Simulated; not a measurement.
A geometry relaxed with PBE0-D3(BJ)/def2-SVP, charge 0, multiplicity 1:

```xyz
28

N      1.9794    -0.4588     0.0067
H      1.2078     2.4361     1.3149
C      0.2712     2.8894     0.9548
H     -1.7390     3.2178    -0.8417
H      3.5146     0.2206    -1.2992
C     -1.1329    -2.6893    -0.9244
H      3.7949     0.5466     0.4280
H      1.6544    -2.4799     0.4882
H     -1.3749    -3.5910    -0.3224
H     -0.1979     3.3941     1.8260
H     -3.0814    -2.1611     0.8567
H     -2.4944     1.6455    -0.4965
H     -2.8864    -0.3966     0.7971
C      2.4635    -1.7983     0.1829
H     -1.7366    -2.7615    -1.8550
H      3.2439    -1.8515     0.9715
In     0.0000    -0.0001    -0.0004
H     -3.4554    -1.2791    -0.6434
H      2.9202    -2.2190    -0.7396
H      2.5905     1.4963    -0.4740
C     -2.7474    -1.3196     0.2132
N     -0.5999     1.9031     0.3820
C     -1.8572     2.4323    -0.0640
N     -1.3811    -1.4772    -0.1973
H      0.5470     3.6930     0.2374
C      3.0025     0.4830    -0.3480
H     -0.0755    -2.7717    -1.2203
H     -2.4299     2.8968     0.7669
```

Write the SMILES of this molecule.

`C[N](C)[In]([N](C)C)[N](C)C`
